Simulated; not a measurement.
Trend from Rf to Hs: ionisation energy by Delta-SCF between NIST ground configurations, and size. All-electron calculation, Dirac Kohn-Sham, PBE, spin-unpolarised, spherical densities, point nucleus; open shells fill j = l - 1/2 first. Program: a radial shooting solver on a logarithmic mesh with Libxc functionals.

\begin{tabular}{lrrrrrrr}
species & configuration & configuration of the ion & IE (eV) & NIST (eV) & kind & -e(HOMO) (eV) & r at 0.001 e/bohr^3 (bohr) \\ \hline
Rf & [Rn] 5f14 6d2 7s2 & [Rn] 5f14 6d1 7s2 & 5.980 & 6.02 & theory & 2.386 (6d3/2) & 4.96 \\
Db & [Rn] 5f14 6d3 7s2 & [Rn] 5f14 6d2 7s2 & 7.022 & 6.8 & theory & 3.186 (6d3/2) & 4.88 \\
Sg & [Rn] 5f14 6d4 7s2 & [Rn] 5f14 6d3 7s2 & 8.024 & 7.8 & semi-emp. & 3.964 (6d3/2) & 4.79 \\
Bh & [Rn] 5f14 6d5 7s2 & [Rn] 5f14 6d4 7s2 & 7.437 & 7.7 & semi-emp. & 3.403 (6d5/2) & 4.71 \\
Hs & [Rn] 5f14 6d6 7s2 & [Rn] 5f14 6d5 7s2 & 8.358 & 7.6 & semi-emp. & 4.122 (6d5/2) & 4.63 \\
\end{tabular}

Reference values: NIST Atomic Spectra Database (exp. = measured, semi-emp. = semi-empirical, theory = theoretical value adopted there). Spin polarisation and multiplet splitting are left out, so open shells lie too high by an amount that depends on their filling.

Beside tabulated values, note that spin-unpolarised runs miss the spin-polarisation part of the exchange energy of open shells.

Run times: 10 timed runs behind this took 0.26 to 0.31 s of wall time each (median 0.27 s), on one thread (processor not recorded).
